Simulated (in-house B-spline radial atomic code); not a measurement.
## Binding energies in Lr⁸³⁺

NIST's tabulated ground configuration is [Ar] 3d2; each binding energy is the energy of the ion with one electron taken from that subshell, relaxed, less that of the parent. All numbers are computed (Dirac-Hartree-Fock, average of configuration; Fermi nucleus of rms radius 5.94651 fm) with an all-electron radial atomic-structure program (B-spline basis), not measured. Energies include first-order Breit, QED and recoil terms.

| subshell | X-ray name | binding energy (eV) | -ε (eV) | relaxation (eV) |
| --- | --- | --- | --- | --- |
| 1s | K | 160610 | 161765.7 | 50.5 |
| 2s | L1 | 37509.2 | 37687.2 | 12.7 |
| 2p1/2 | L2 | 36588 | 36770.2 | 17.2 |
| 2p3/2 | L3 | 29748.8 | 29842.5 | 11.6 |
| 3s | M1 | 14525.2 | 14568.3 | 1.7 |
| 3p1/2 | M2 | 14144.2 | 14187.5 | 2.3 |
| 3p3/2 | M3 | 12328.9 | 12351.3 | 1.5 |
| 3d | M4,5 | 11695.1 | 11707.8 | 2.0 |

Relaxation = -ε minus the binding energy without Breit, QED and recoil terms.

Emission lines follow as differences of binding energies, with λ = 12398.42 eV·Å / E:

| line | holes | energy (eV) | wavelength (Å) |
| --- | --- | --- | --- |
| K-L3 | 1s → 2p3/2 | 130861.2 | 0.094745 |
| K-L2 | 1s → 2p1/2 | 124022.0 | 0.09997 |
| K-M3 | 1s → 3p3/2 | 148281.1 | 0.083614 |
| L1-M3 | 2s → 3p3/2 | 25180.3 | 0.49239 |
| L3-M1 | 2p3/2 → 3s | 15223.6 | 0.81442 |

What screening constant σ does Moseley's law, E = (3/4)·13.6057 eV·(Z - σ)², need for K-L3?

σ = -10.24.

Moseley's non-relativistic formula needs a falling, then negative, screening constant for heavy elements, because relativity binds the 1s electron more strongly than the formula allows.

What does it cost to remove both a 2s and a 3d electron?

49471 eV, which is 266.3 eV more than the two single binding energies together.

What does it cost to remove both a 3s and a 3d electron?

26420 eV, which is 200 eV more than the two single binding energies together.

What does it cost to remove both a 2s and a 3p3/2 electron?

50084 eV, which is 246 eV more than the two single binding energies together.

Cost: 14 timed runs behind this took 0.29 to 0.52 s of wall time each (median 0.31 s), on one thread (processor not recorded).
